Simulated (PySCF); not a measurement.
## 19F chemical shifts

[PySCF: GFN2-xTB structure; GIAO PBE0/pcSseg-1 shieldings; no solvent model; fast rotation and ring inversion assumed for equivalent nuclei; a single conformation; relativity neglected]

Shieldings were converted by a linear fit to measured shifts: 19F: δ = 146.13 − 0.903σ +14.6 on sp3 carbon (rms 6.0 ppm, 223 shifts, 7.0 ppm with the 5 outliers that the fit left out vs CFCl3, solution or neat liquid). Occasional misses reach two or three times the rms, and more in compound classes unlike the fitted ones.

(1) Give the 19F shifts of `Fc1occc(=S)c1Cl`.

(2) Match the shifts 15.3, -104.7, -163.4, -172.2, -256.5, -271.9 ppm to `F[C@H]1CCN([SiH2]N[SiH3])C1`, `O=C(Cl)c1sccc1F`, `C[C@H](N)C[SiH2][SiH2]CF`, `CC[Si@@H](CF)CN[SiH3]`, `N[Si@@H]([SiH3])N1CC[C@@H](F)C1`, `CC(C)(C)C(=O)F`.

## Answers

(1) 
```csv
compound,environment,δ (ppm)
Fc1occc(=S)c1Cl,fluorine on an unsaturated ring,-85.2
```

(2) 15.3: CC(C)(C)C(=O)F (fluorine bonded to C); -104.7: O=C(Cl)c1sccc1F (aryl fluorine); -163.4: F[C@H]1CCN([SiH2]N[SiH3])C1 (fluorine on an sp3 carbon); -172.2: N[Si@@H]([SiH3])N1CC[C@@H](F)C1 (fluorine on an sp3 carbon); -256.5: C[C@H](N)C[SiH2][SiH2]CF (fluorine on an sp3 carbon); -271.9: CC[Si@@H](CF)CN[SiH3] (fluorine on an sp3 carbon).

Run times: 7 timed runs behind this (PBE0/pcSseg-1 NMR shielding; inputs of 11 to 22 atoms) needed 26 to 88 s of wall time each (median 60 s), on one thread of various Arm Neoverse processors (where recorded). Some hosts were shared with other jobs.
